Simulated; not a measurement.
**Nudged elastic band run: F3H3SSi**

input.yaml

```yaml
crystal:
  periodic: [false, false, false]
  atoms:
    - { symbol: Si, position_ang: [0.350797, 0.061354, -0.031264] }
    - { symbol: H, position_ang: [0.593845, 0.690716, 1.265413] }
    - { symbol: F, position_ang: [1.724732, -0.011245, -0.857398] }
    - { symbol: F, position_ang: [-0.686331, 0.878138, -0.943835] }
    - { symbol: F, position_ang: [-0.17906, -1.449364, 0.09881] }
    - { symbol: S, position_ang: [-2.699356, 0.050169, 1.59357] }
    - { symbol: H, position_ang: [-3.00499, 0.181869, 0.284036] }
    - { symbol: H, position_ang: [-2.473736, -1.274437, 1.451768] }
basis:
  gaussian: { orbitals: def2-SVP }
hamiltonian:
  xc: r2scan
  dispersion: d4
neb:
  order_check: false
  images: 9
  f_tol: 0.05
  max_iterations: 52
  final_atoms:
    - { symbol: Si, position_ang: [-0.61639145, -0.29599334, -0.39981795] }
    - { symbol: H, position_ang: [0.24814612, 0.63916464, 2.46044491] }
    - { symbol: F, position_ang: [0.73334152, -0.80840302, 0.29078156] }
    - { symbol: F, position_ang: [-0.41512568, 1.26576539, -0.68864236] }
    - { symbol: F, position_ang: [-0.77768664, -1.02182623, -1.82010939] }
    - { symbol: S, position_ang: [-2.29259362, -0.72511288, 0.79264673] }
    - { symbol: H, position_ang: [-2.98916286, -1.12112038, -0.29665692] }
    - { symbol: H, position_ang: [-0.26462639, 1.19472582, 2.52245342] }
  initial_path:
    images:
      - { positions_ang: [[0.350797, 0.061354, -0.031264], [0.593845, 0.690716, 1.265413], [1.724732, -0.011245, -0.857398], [-0.686331, 0.878138, -0.943835], [-0.17906, -1.449364, 0.09881], [-2.699356, 0.050169, 1.59357], [-3.00499, 0.181869, 0.284036], [-2.473736, -1.274437, 1.451768]] }
      - { positions_ang: [[0.27949351, 0.03757526, -0.0299643], [0.48318091, 0.56585903, 1.36840874], [1.67548537, -0.04006315, -0.80331698], [-0.69231473, 0.94854709, -0.88025182], [-0.3069276, -1.43075765, -0.01008617], [-2.62305065, 0.05841288, 1.43525998], [-3.02943023, -0.0148776, 0.24522371], [-2.16053558, -0.99749586, 1.53582684]] }
      - { positions_ang: [[0.20819002, 0.01379653, -0.0286646], [0.37251681, 0.44100206, 1.47140449], [1.62623874, -0.06888131, -0.74923595], [-0.69829845, 1.01895618, -0.81666864], [-0.43479521, -1.41215129, -0.11898235], [-2.54674529, 0.06665675, 1.27694996], [-3.05387047, -0.21162421, 0.20641142], [-1.84733516, -0.72055472, 1.61988567]] }
      - { positions_ang: [[0.13688654, -0.00998221, -0.02736491], [0.26185272, 0.3161451, 1.57440023], [1.57699211, -0.09769946, -0.69515493], [-0.70428218, 1.08936527, -0.75308545], [-0.56266281, -1.39354494, -0.22787852], [-2.47043994, 0.07490063, 1.11863994], [-3.0783107, -0.40837081, 0.16759913], [-1.53413474, -0.44361357, 1.70394451]] }
      - { positions_ang: [[0.06558305, -0.03376095, -0.02606521], [0.15118862, 0.19128813, 1.67739598], [1.52774548, -0.12651761, -0.64107391], [-0.7102659, 1.15977436, -0.68950227], [-0.69053041, -1.37493858, -0.33677469], [-2.39413458, 0.08314451, 0.96032992], [-3.10275094, -0.60511741, 0.12878683], [-1.22093432, -0.16667243, 1.78800335]] }
      - { positions_ang: [[-0.00572044, -0.05753969, -0.02476551], [0.04052453, 0.06643116, 1.78039172], [1.47849886, -0.15533577, -0.58699289], [-0.71624963, 1.23018345, -0.62591909], [-0.81839802, -1.35633223, -0.44567086], [-2.31782923, 0.09138838, 0.8020199], [-3.12719117, -0.80186402, 0.08997454], [-0.9077339, 0.11026871, 1.87206219]] }
      - { positions_ang: [[-0.12785464, -0.10523042, -0.099776], [0.08204885, 0.18097786, 1.91640236], [1.32946739, -0.28594922, -0.411438], [-0.65602484, 1.23729983, -0.63846374], [-0.81025574, -1.28943103, -0.72055857], [-2.31278211, -0.07191187, 0.80014527], [-3.09958551, -0.86571529, 0.01264825], [-0.7791124, 0.32716013, 2.00214043]] }
      - { positions_ang: [[-0.24998884, -0.15292115, -0.17478648], [0.12357317, 0.29552455, 2.052413], [1.18043592, -0.41656267, -0.23588311], [-0.59580005, 1.24441622, -0.6510084], [-0.80211347, -1.22252983, -0.99544627], [-2.30773499, -0.23521212, 0.79827063], [-3.07197985, -0.92956656, -0.06467804], [-0.65049089, 0.54405155, 2.13221868]] }
      - { positions_ang: [[-0.37212304, -0.20061188, -0.24979697], [0.16509748, 0.41007125, 2.18842364], [1.03140445, -0.54717612, -0.06032822], [-0.53557526, 1.25153261, -0.66355305], [-0.79397119, -1.15562863, -1.27033398], [-2.30268787, -0.39851237, 0.796396], [-3.04437419, -0.99341784, -0.14200434], [-0.52186939, 0.76094298, 2.26229693]] }
      - { positions_ang: [[-0.49425725, -0.24830261, -0.32480746], [0.2066218, 0.52461794, 2.32443427], [0.88237299, -0.67778957, 0.11522667], [-0.47535047, 1.258649, -0.67609771], [-0.78582891, -1.08872743, -1.54522169], [-2.29764075, -0.56181262, 0.79452136], [-3.01676852, -1.05726911, -0.21933063], [-0.39324789, 0.9778344, 2.39237518]] }
      - { positions_ang: [[-0.61639145, -0.29599334, -0.39981795], [0.24814612, 0.63916464, 2.46044491], [0.73334152, -0.80840302, 0.29078156], [-0.41512568, 1.26576539, -0.68864236], [-0.77768664, -1.02182623, -1.82010939], [-2.29259362, -0.72511288, 0.79264673], [-2.98916286, -1.12112038, -0.29665692], [-0.26462639, 1.19472582, 2.52245342]] }
```

Launched with:

```bash
$ dft run input.yaml --threads 2 --pin off --max-ram 3072MiB --backend cpu --events-out ev --progress --plain --runs-dir out
```

Output, in part (warnings, iteration lines, the closing report on the highest movable image, with atoms numbered from 0):

```
NEB end point (image 0): max|allowed force component| = 2.580e-2 eV/Å (the criterion of neb.relax_end_points is 1.000e-2)
NEB end point (image 10): max|allowed force component| = 1.849e-2 eV/Å (the criterion of neb.relax_end_points is 1.000e-2)
NEB iter   1: max|band force component| = 1.156e1 eV/Å  barrier→ = 4.5277 eV  barrier← = 4.7167 eV  Δτ_max = 0.2000 Å  (300 SCF iters)
NEB iter   2: max|band force component| = 5.120e0 eV/Å  barrier→ = 2.7762 eV  barrier← = 2.9652 eV  Δτ_max = 0.2000 Å  (295 SCF iters)
NEB iter   3: max|band force component| = 2.633e0 eV/Å  barrier→ = 2.0963 eV  barrier← = 2.2854 eV  Δτ_max = 0.2000 Å  (286 SCF iters)
NEB iter   4: max|band force component| = 7.150e-1 eV/Å  barrier→ = 1.9461 eV  barrier← = 2.1352 eV  Δτ_max = 0.1999 Å  (277 SCF iters)
NEB iter   5: max|band force component| = 6.635e-1 eV/Å  barrier→ = 1.8658 eV  barrier← = 2.0548 eV  CI = image 5  Δτ_max = 0.2000 Å  (261 SCF iters)
NEB iter   6: max|band force component| = 6.964e-1 eV/Å  barrier→ = 1.9827 eV  barrier← = 2.1718 eV  CI = image 5  Δτ_max = 0.1004 Å  (265 SCF iters)
NEB iter   7: max|band force component| = 5.813e-1 eV/Å  barrier→ = 1.9602 eV  barrier← = 2.1492 eV  CI = image 5  Δτ_max = 0.1007 Å  (255 SCF iters)
NEB iter   8: max|band force component| = 4.998e-1 eV/Å  barrier→ = 1.9464 eV  barrier← = 2.1355 eV  CI = image 5  Δτ_max = 0.1006 Å  (256 SCF iters)
NEB iter   9: max|band force component| = 3.202e-1 eV/Å  barrier→ = 1.9401 eV  barrier← = 2.1292 eV  CI = image 5  Δτ_max = 0.1005 Å  (251 SCF iters)
NEB iter  10: max|band force component| = 1.882e-1 eV/Å  barrier→ = 1.9370 eV  barrier← = 2.1260 eV  CI = image 5  Δτ_max = 0.1004 Å  (254 SCF iters)
NEB iter  11: max|band force component| = 2.754e-1 eV/Å  barrier→ = 1.9356 eV  barrier← = 2.1246 eV  CI = image 5  Δτ_max = 0.0500 Å  (249 SCF iters)
NEB iter  12: max|band force component| = 1.734e-1 eV/Å  barrier→ = 1.9342 eV  barrier← = 2.1232 eV  CI = image 5  Δτ_max = 0.0502 Å  (256 SCF iters)
NEB iter  13: max|band force component| = 3.220e-1 eV/Å  barrier→ = 1.9332 eV  barrier← = 2.1223 eV  CI = image 5  Δτ_max = 0.0250 Å  (254 SCF iters)
NEB iter  14: max|band force component| = 1.082e-1 eV/Å  barrier→ = 1.9334 eV  barrier← = 2.1225 eV  CI = image 5  Δτ_max = 0.0502 Å  (257 SCF iters)
NEB iter  15: max|band force component| = 4.636e-2 eV/Å  barrier→ = 1.9326 eV  barrier← = 2.1216 eV  CI = image 5  Δτ_max = 0.0000 Å  (499 SCF iters)
Total energy: -26898.34888570 eV, -988.4960891938 hartree
Atom 0 at    -0.314156    -0.013805    -0.090103 Å, force    -0.010350     0.046713     0.028699 eV/Å
Atom 1 at    -0.026390    -0.041895     1.576076 Å, force    -0.011680    -0.017080     0.002477 eV/Å
Atom 2 at     1.293901    -0.257607    -0.123033 Å, force     0.019531    -0.009945    -0.004276 eV/Å
Atom 3 at    -0.356057     1.460571    -0.729190 Å, force    -0.001762    -0.006554    -0.010071 eV/Å
Atom 4 at    -0.741817    -1.338782    -0.903284 Å, force    -0.002359    -0.017558    -0.014580 eV/Å
Atom 5 at    -2.505609     0.274253     0.717550 Å, force    -0.014005    -0.038383     0.002320 eV/Å
Atom 6 at    -2.721543    -1.056735     0.844041 Å, force    -0.002918     0.025430    -0.005474 eV/Å
Atom 7 at    -1.002427     0.101199     1.569043 Å, force     0.023543     0.017378     0.000906 eV/Å
Dipole moment:    -0.224574    -0.190246     0.438443 e Å
```

The forces met the threshold. Neighbouring images differ by up to 1.5 eV, so the band resolves the path poorly. A vibrational analysis at the climbing image gives one clearly imaginary mode, 994i cm⁻¹: a first-order saddle point. The orbitals stay closed-shell, which can raise the energy where a bond breaks towards radicals; this wasn't checked here.

Final band (atoms are numbered from 1 in the order of the input):

```json
{"image": "0", "path coordinate (Å)": "0.00", "energy (kJ/mol)": "0.0", "Si1–H2 (Å)": "1.46", "S6–H8 (Å)": "1.35", "Si1–S6 (Å)": "3.46"}
{"image": "1", "path coordinate (Å)": "0.95", "energy (kJ/mol)": "1.9", "Si1–H2 (Å)": "1.46", "S6–H8 (Å)": "1.35", "Si1–S6 (Å)": "3.44"}
{"image": "2", "path coordinate (Å)": "1.89", "energy (kJ/mol)": "3.6", "Si1–H2 (Å)": "1.46", "S6–H8 (Å)": "1.35", "Si1–S6 (Å)": "3.48"}
{"image": "3", "path coordinate (Å)": "2.84", "energy (kJ/mol)": "7.8", "Si1–H2 (Å)": "1.46", "S6–H8 (Å)": "1.35", "Si1–S6 (Å)": "3.41"}
{"image": "4", "path coordinate (Å)": "3.79", "energy (kJ/mol)": "41.3", "Si1–H2 (Å)": "1.47", "S6–H8 (Å)": "1.36", "Si1–S6 (Å)": "3.02"}
{"image": "5", "path coordinate (Å)": "4.73", "energy (kJ/mol)": "186.5", "Si1–H2 (Å)": "1.69", "S6–H8 (Å)": "1.74", "Si1–S6 (Å)": "2.35"}
{"image": "6", "path coordinate (Å)": "5.93", "energy (kJ/mol)": "41.5", "Si1–H2 (Å)": "2.60", "S6–H8 (Å)": "2.40", "Si1–S6 (Å)": "2.13"}
{"image": "7", "path coordinate (Å)": "7.13", "energy (kJ/mol)": "-15.6", "Si1–H2 (Å)": "3.43", "S6–H8 (Å)": "3.16", "Si1–S6 (Å)": "2.10"}
{"image": "8", "path coordinate (Å)": "8.33", "energy (kJ/mol)": "-16.8", "Si1–H2 (Å)": "3.53", "S6–H8 (Å)": "3.77", "Si1–S6 (Å)": "2.10"}
{"image": "9", "path coordinate (Å)": "9.54", "energy (kJ/mol)": "-18.5", "Si1–H2 (Å)": "3.43", "S6–H8 (Å)": "3.65", "Si1–S6 (Å)": "2.10"}
{"image": "10", "path coordinate (Å)": "10.75", "energy (kJ/mol)": "-18.2", "Si1–H2 (Å)": "3.13", "S6–H8 (Å)": "3.28", "Si1–S6 (Å)": "2.10"}
```

Time of the run: 5.9 min on 2 threads of Intel(R) Xeon(R) Platinum 8259CL CPU @ 2.50GHz (Skylake/Cascade Lake) (shared host), peak memory 0.18 GiB.
